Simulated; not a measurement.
Relaxation of C2H8GaN (intended: SMILES C[CH2][GaH][NH2]; torsions set: C1-C2-Ga3-N4 = 120 deg, H5-C1-C2-Ga3 = 120 deg, C2-Ga3-N4-H11 = 0 deg). Method: PBE0/def2-TZVP, restricted.

Input:
```yaml
crystal:
  periodic: [false, false, false]
  atoms:
    - { symbol: C, position_ang: [-1.4814, 0.2149, 1.0914] }
    - { symbol: C, position_ang: [-0.4638, -0.7355, 0.4739] }
    - { symbol: Ga, position_ang: [0.4154, 0.1727, -1.0061] }
    - { symbol: N, position_ang: [2.2247, 0.4787, -1.0831] }
    - { symbol: H, position_ang: [-2.4999, -0.1652, 1.0559] }
    - { symbol: H, position_ang: [-1.3537, 1.1823, 0.5341] }
    - { symbol: H, position_ang: [-1.1111, 0.4147, 2.1246] }
    - { symbol: H, position_ang: [0.3144, -1.0435, 1.1999] }
    - { symbol: H, position_ang: [-1.0219, -1.6363, 0.1419] }
    - { symbol: H, position_ang: [-0.4872, 0.7297, -2.2588] }
    - { symbol: H, position_ang: [2.7879, 0.141, -0.2851] }
    - { symbol: H, position_ang: [2.6765, 0.2464, -1.9886] }
basis:
  gaussian: { orbitals: def2-TZVP }
hamiltonian:
  xc: pbe0
magnetization:
  spin_polarized: false
relax:
  f_tol: 0.004
  max_steps: 150
  escape_saddle: false
```

Output:

```
[...]
the calculation of the forces begins
reference -56063.08030617 eV, -2060.2802003311 hartree; 29, 29 occupied and 160, 160 virtual orbitals, 1280 factors
relax step  35: F+E_penalty+E_count = -56063.08027178 eV  Δ(F+E_penalty+E_count) = -2.129e-5 eV  max|allowed force component| = 7.870e-3 eV/Å  Δτ_max = 0.0173 Å  (32 SCF iters, accepted)
these checks for a lower state are left out or cut short: starts, cluster_reference, orbital_swaps, neighbouring_geometries, increment
integrals: 0.11 GiB planned
1280 factors; their error is unknown
mean field: 0.98 GiB planned
mean field -56063.08028256 eV, -2060.2801994633 hartree, gradient 2.6e-5 eV, S^2 0.000000; 0 other end points of the search recorded, 0 dependent functions left out
the calculation of the forces begins
reference -56063.08031694 eV, -2060.2802007269 hartree; 29, 29 occupied and 160, 160 virtual orbitals, 1280 factors
relax step  36: F+E_penalty+E_count = -56063.08028256 eV  Δ(F+E_penalty+E_count) = -1.078e-5 eV  max|allowed force component| = 8.580e-3 eV/Å  Δτ_max = 0.0228 Å  (31 SCF iters, accepted)
these checks for a lower state are left out or cut short: starts, cluster_reference, orbital_swaps, neighbouring_geometries, increment
integrals: 0.11 GiB planned
1280 factors; their error is unknown
mean field: 0.98 GiB planned
mean field -56063.08029388 eV, -2060.2801998795 hartree, gradient 2.6e-5 eV, S^2 0.000000; 0 other end points of the search recorded, 0 dependent functions left out
the calculation of the forces begins
reference -56063.08032827 eV, -2060.2802011431 hartree; 29, 29 occupied and 160, 160 virtual orbitals, 1280 factors
relax step  37: F+E_penalty+E_count = -56063.08029388 eV  Δ(F+E_penalty+E_count) = -1.132e-5 eV  max|allowed force component| = 3.672e-3 eV/Å  Δτ_max = 0.0021 Å  (33 SCF iters, accepted)
these checks for a lower state are left out or cut short: starts, cluster_reference, orbital_swaps, neighbouring_geometries, increment
integrals: 0.11 GiB planned
1280 factors; their error is unknown
mean field: 0.98 GiB planned
mean field -56063.08029710 eV, -2060.2801999976 hartree, gradient 2.6e-5 eV, S^2 0.000000; 0 other end points of the search recorded, 0 dependent functions left out
the calculation of the forces begins
reference -56063.08033148 eV, -2060.2802012611 hartree; 29, 29 occupied and 160, 160 virtual orbitals, 1280 factors
relax step  38: F+E_penalty+E_count = -56063.08029710 eV  Δ(F+E_penalty+E_count) = -3.215e-6 eV  max|allowed force component| = 3.908e-3 eV/Å  Δτ_max = 0.0065 Å  (32 SCF iters, accepted)
these checks for a lower state are left out or cut short: starts, cluster_reference, orbital_swaps, neighbouring_geometries, increment
integrals: 0.11 GiB planned
1280 factors; their error is unknown
mean field: 0.98 GiB planned
mean field -56063.08030252 eV, -2060.2802001969 hartree, gradient 2.6e-5 eV, S^2 0.000000; 0 other end points of the search recorded, 0 dependent functions left out
the calculation of the forces begins
reference -56063.08033690 eV, -2060.2802014603 hartree; 29, 29 occupied and 160, 160 virtual orbitals, 1280 factors
relax step  39: F+E_penalty+E_count = -56063.08030252 eV  Δ(F+E_penalty+E_count) = -5.423e-6 eV  max|allowed force component| = 4.881e-3 eV/Å  Δτ_max = 0.0182 Å  (32 SCF iters, accepted)
these checks for a lower state are left out or cut short: starts, cluster_reference, orbital_swaps, neighbouring_geometries, increment
integrals: 0.11 GiB planned
1280 factors; their error is unknown
mean field: 0.98 GiB planned
mean field evaluation 288: about -56063.0801 eV, gradient 4.1e-1 eV
mean field -56063.08030631 eV, -2060.2802003363 hartree, gradient 2.7e-5 eV, S^2 0.000000; 0 other end points of the search recorded, 0 dependent functions left out
the calculation of the forces begins
reference -56063.08034069 eV, -2060.2802015995 hartree; 29, 29 occupied and 160, 160 virtual orbitals, 1280 factors
relax step  40: F+E_penalty+E_count = -56063.08030631 eV  Δ(F+E_penalty+E_count) = -3.793e-6 eV  max|allowed force component| = 6.026e-3 eV/Å  Δτ_max = 0.0202 Å  (32 SCF iters, accepted)
these checks for a lower state are left out or cut short: starts, cluster_reference, orbital_swaps, neighbouring_geometries, increment
integrals: 0.11 GiB planned
1280 factors; their error is unknown
mean field: 0.98 GiB planned
mean field -56063.08030815 eV, -2060.2802004038 hartree, gradient 2.7e-5 eV, S^2 0.000000; 0 other end points of the search recorded, 0 dependent functions left out
the calculation of the forces begins
reference -56063.08034252 eV, -2060.2802016669 hartree; 29, 29 occupied and 160, 160 virtual orbitals, 1280 factors
relax step  41: F+E_penalty+E_count = -56063.08030815 eV  Δ(F+E_penalty+E_count) = -1.835e-6 eV  max|allowed force component| = 5.838e-3 eV/Å  Δτ_max = 0.0040 Å  (32 SCF iters, accepted)
these checks for a lower state are left out or cut short: starts, cluster_reference, orbital_swaps, neighbouring_geometries, increment
integrals: 0.11 GiB planned
1280 factors; their error is unknown
mean field: 0.98 GiB planned
mean field -56063.08031043 eV, -2060.2802004877 hartree, gradient 2.7e-5 eV, S^2 0.000000; 0 other end points of the search recorded, 0 dependent functions left out
the calculation of the forces begins
reference -56063.08034480 eV, -2060.2802017508 hartree; 29, 29 occupied and 160, 160 virtual orbitals, 1280 factors
relax step  42: F+E_penalty+E_count = -56063.08031043 eV  Δ(F+E_penalty+E_count) = -2.285e-6 eV  max|allowed force component| = 4.629e-3 eV/Å  Δτ_max = 0.0058 Å  (32 SCF iters, accepted)
these checks for a lower state are left out or cut short: starts, cluster_reference, orbital_swaps, neighbouring_geometries, increment
integrals: 0.11 GiB planned
1280 factors; their error is unknown
mean field: 0.98 GiB planned
mean field -56063.08031232 eV, -2060.2802005570 hartree, gradient 2.7e-5 eV, S^2 0.000000; 0 other end points of the search recorded, 0 dependent functions left out
the calculation of the forces begins
reference -56063.08034669 eV, -2060.2802018200 hartree; 29, 29 occupied and 160, 160 virtual orbitals, 1280 factors
relax step  43: F+E_penalty+E_count = -56063.08031232 eV  Δ(F+E_penalty+E_count) = -1.885e-6 eV  max|allowed force component| = 2.685e-3 eV/Å  Δτ_max = 0.0134 Å  (32 SCF iters, accepted)
these checks for a lower state are left out or cut short: starts, cluster_reference, orbital_swaps, neighbouring_geometries, increment
integrals: 0.11 GiB planned
1280 factors; their error is unknown
mean field: 0.98 GiB planned
mean field evaluation 320: about -56063.0803 eV, gradient 2.7e-5 eV
mean field -56063.08031306 eV, -2060.2802005843 hartree, gradient 2.7e-5 eV, S^2 0.000000; 0 other end points of the search recorded, 0 dependent functions left out
the calculation of the forces begins
reference -56063.08034743 eV, -2060.2802018473 hartree; 29, 29 occupied and 160, 160 virtual orbitals, 1280 factors
relax step  44: F+E_penalty+E_count = -56063.08031306 eV  Δ(F+E_penalty+E_count) = -7.432e-7 eV  max|allowed force component| = 1.756e-3 eV/Å  Δτ_max = 0.0072 Å  (32 SCF iters, accepted)
integrals: 0.11 GiB planned
1280 factors; their error is unknown
mean field: 0.98 GiB planned
mean field -56063.08031306 eV, -2060.2802005843 hartree, gradient 2.7e-5 eV, S^2 0.000000; 1 other end points of the search recorded, 0 dependent functions left out
the calculation of the forces begins
reference -56063.08034743 eV, -2060.2802018473 hartree; 29, 29 occupied and 160, 160 virtual orbitals, 1280 factors
Total energy: -56063.08034743 eV, -2060.2802018473 hartree
Atom 0 at    -1.686843     0.130311     1.031600 Å, force     0.001205     0.000629    -0.001013 eV/Å
Atom 1 at    -0.378505    -0.506903     0.575271 Å, force    -0.000887    -0.000455     0.001691 eV/Å
Atom 2 at     0.572817     0.463342    -0.857058 Å, force     0.001587    -0.001756    -0.001438 eV/Å
Atom 3 at     2.261405    -0.063745    -1.288205 Å, force    -0.001332     0.001517    -0.000570 eV/Å
Atom 4 at    -2.177536    -0.460059     1.811670 Å, force    -0.000318     0.000015     0.000161 eV/Å
Atom 5 at    -2.397171     0.230956     0.206644 Å, force     0.000756    -0.000225     0.000895 eV/Å
Atom 6 at    -1.529432     1.133298     1.437331 Å, force    -0.000195    -0.001250    -0.000419 eV/Å
Atom 7 at     0.311948    -0.617513     1.418302 Å, force    -0.000860     0.000047    -0.000738 eV/Å
Atom 8 at    -0.557291    -1.525132     0.211064 Å, force     0.000418     0.001556     0.000228 eV/Å
Atom 9 at     0.012336     1.669203    -1.690494 Å, force     0.000243     0.000113     0.000347 eV/Å
Atom 10 at     2.755380    -0.819375    -0.844557 Å, force    -0.000814    -0.000039     0.000314 eV/Å
Atom 11 at     2.812793     0.365516    -2.011568 Å, force     0.000198    -0.000152     0.000541 eV/Å
Dipole moment:     0.117008    -0.138444     0.057918 e Å
```

Vibrations at the relaxed geometry, end of the output:

```
Atom 4 at    -2.177536    -0.460059     1.811670 Å, force    -0.000312     0.000012     0.000153 eV/Å
Atom 5 at    -2.397171     0.230956     0.206644 Å, force     0.000924    -0.000301     0.000851 eV/Å
Atom 6 at    -1.529432     1.133298     1.437331 Å, force    -0.000175    -0.001250    -0.000394 eV/Å
Atom 7 at     0.311948    -0.617513     1.418302 Å, force    -0.000896     0.000047    -0.000716 eV/Å
Atom 8 at    -0.557291    -1.525132     0.211064 Å, force     0.000409     0.001551     0.000209 eV/Å
Atom 9 at     0.012336     1.669202    -1.690494 Å, force     0.000257     0.000129     0.000403 eV/Å
Atom 10 at     2.755380    -0.819375    -0.844557 Å, force    -0.000811    -0.000032     0.000321 eV/Å
Atom 11 at     2.812793     0.365517    -2.011568 Å, force     0.000206    -0.000155     0.000542 eV/Å
Dipole moment:     0.117008    -0.138442     0.057918 e Å
Vibrations: 14.82 115.30 196.38 253.29 277.81 356.88 522.03 536.40 596.13 649.12 698.14 752.43 943.38 973.62 1048.88 1227.24 1257.15 1409.11 1446.93 1490.67 1499.19 1564.15 1963.05 3035.12 3039.42 3076.06 3097.72 3111.81 3613.92 3718.26 cm⁻¹, zero-point energy 2.633698 eV
```

Outcome: the intended bonds are there; very flat minimum (lowest mode below 15 cm⁻¹; its symmetry is not resolved). Another start of this set ends 0.33 kcal/mol lower at this level (same bonds; that end against this one: another conformation, C–C–Ga–N torsions 0° against 170°; Cs). Bonds are judged by distance (1.2 times the sum of covalent radii, 1.32 for bridging hydrogen, 1.5 where pieces are held stiffly; atoms across a flat four-ring of two O, N, S or halogen bridges, and doubly bridged s-block atoms, are not joined).
